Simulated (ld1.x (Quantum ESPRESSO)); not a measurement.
Pseudopotential generation for Se: TM, PBE, scalar-relativistic.

The input file (ld1.x (Quantum ESPRESSO) 7.5):

```
&input
   title='Se', zed=34., rel=1, dft='PBE', iswitch=3,
   config='[Ar] 3d10 4s2 4p4 4f-2',
   nld=4, rlderiv=0.65, eminld=-18.0, emaxld=5.0, deld=0.04
 /
 &inputp
   pseudotype=2, tm=.true., lloc=0,
   nlcc=.false.,
   file_pseudopw='Se.UPF', file_wfcaegen='ae.wfc', file_wfcncgen='nc.wfc', file_beta='beta', file_chi='chi'
 /
4
3P  2  1   6.00   0.00  0.55  0.55  0.0
3D  3  2  10.00   0.00  0.55  0.55  0.0
4F  4  3  -2.00   0.40  0.60  0.60  0.0
3S  1  0   2.00   0.00  0.30  0.30  0.0
 &test
   configts(1)='3s2 3p6 3d10 4s2 4p4'
 /
```

Command:

```bash
ld1.x < Se.in > Se.out
```

Output (shortened: banner, matrices, multipoles, cross overlaps and the repeated all-electron block are left out):

```
[... start of the log left out ...]
     s(4P/4P) =  1.000000  <r> =   2.3024  <r2> =    6.2781  r(max) =   1.8196

     ------------------------ End of All-electron run ------------------------

     --------------------- Generating NC pseudopotential ---------------------

      Generating local pot.: lloc=0, matching radius rcloc =   0.3000

      Wfc   3P  rcut= 0.548  Using Troullier-Martins method

      Wfc   3D  rcut= 0.548  Using Troullier-Martins method

      Wfc   4F  rcut= 0.606  Using Troullier-Martins method

       Warning: n=2, l=0 expected 1 nodes, found 2
       Setting wfc to zero for this iteration
       (This warning will only be printed once per wavefunction)

     ------------------- End of pseudopotential generation -------------------

     Computing logarithmic derivative in   0.64883

       Warning: n=3, l=2 expected 0 nodes, found 1
       Setting wfc to zero for this iteration
       (This warning will only be printed once per wavefunction)

       Warning: n=3, l=1 expected 1 nodes, found 2
       Setting wfc to zero for this iteration
       (This warning will only be printed once per wavefunction)

 %%%%%%%%%%%%%%%%%%%%%%%%%%%%%%%%%%%%%%%%%%%%%%%%%%%%%%%%%%%%%%%%%%%%%%%%%%%%%%
     Error in routine run_pseudo (1):
     Errors in PS-KS equation
 %%%%%%%%%%%%%%%%%%%%%%%%%%%%%%%%%%%%%%%%%%%%%%%%%%%%%%%%%%%%%%%%%%%%%%%%%%%%%%

     stopping ...
```

The run stopped because the pseudo-atom solver did not find the valence states with the expected number of nodes, which is the usual sign of a ghost state.

The run took about 0.89 s on one core of a shared server CPU.
